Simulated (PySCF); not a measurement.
Ta(NH)F3: computed shieldings and shifts

Ta(NH)F3, F3HNTa, point group C3v.

Bonds: Ta1-N2 1.752 Å, Ta1-F4 1.882 Å, Ta1-F5 1.882 Å, Ta1-F6 1.882 Å. N2 carries H3.

GIAO calculations in PySCF on the PBE0-D3(BJ)/def2-SVP structure: isolated species, scalar relativity only through the core potential, equivalent atoms averaged; basis pcSseg-1 (def2-TZVP on Ta).

Task: Give the isotropic shieldings (ppm) with B3LYP, PBE0.

Result: 
```csv
atoms,environment,B3LYP,PBE0
F4/F5/F6,fluorine bonded to Ta,85.7,93.6
N2,"nitrogen bonded to Ta, H",-68.8,-65.7
H3,hydrogen on a nitrogen bonded to Ta,27.30,27.16
HOMO–LUMO gap (eV),–,6.93,7.47
```

Task: And the chemical shifts, against references computed in the same way?

Result: 
```tsv
atoms	nucleus, reference	B3LYP	PBE0
F4/F5/F6	¹⁹F, CFCl3	86.2	83.7
N2	¹⁵N, NH3	332.3	331.3
H3	¹H, TMS	4.09	4.11
```

Task: Which part of the shielding of F4/F5/F6 depends on the functional?

Result: Diamagnetic: B3LYP 472, PBE0 470 ppm; paramagnetic: B3LYP -386, PBE0 -377 ppm. The diamagnetic part, set mainly by inner electrons, hardly moves; the paramagnetic part goes with low-lying magnetically allowed excitations and carries the spread.

Ta is described by an effective core potential, so it has no shielding of its own here; spin–orbit effects on the atoms bonded to it, which can be large, are absent, and the values of these neighbours are rough. Unscaled 19F shifts against computed CFCl3 carry errors that often reach 10 to 50 ppm. Experimental scales use liquid or dissolved standards, which lie at an offset from isolated NH3 (liquid NH3: subtract about 20 ppm). Unscaled 15N shifts of sp2 nitrogen come out 20 to 40 ppm too high even then.

Wall-clock times with 6 atoms in the input: B3LYP/pcSseg-1 Ta:def2-TZVP NMR shielding, 6.2 s; PBE0/pcSseg-1 Ta:def2-TZVP NMR shielding, 9.4 s. They ran on one thread (processor not recorded). Each time covers all that its run computed.
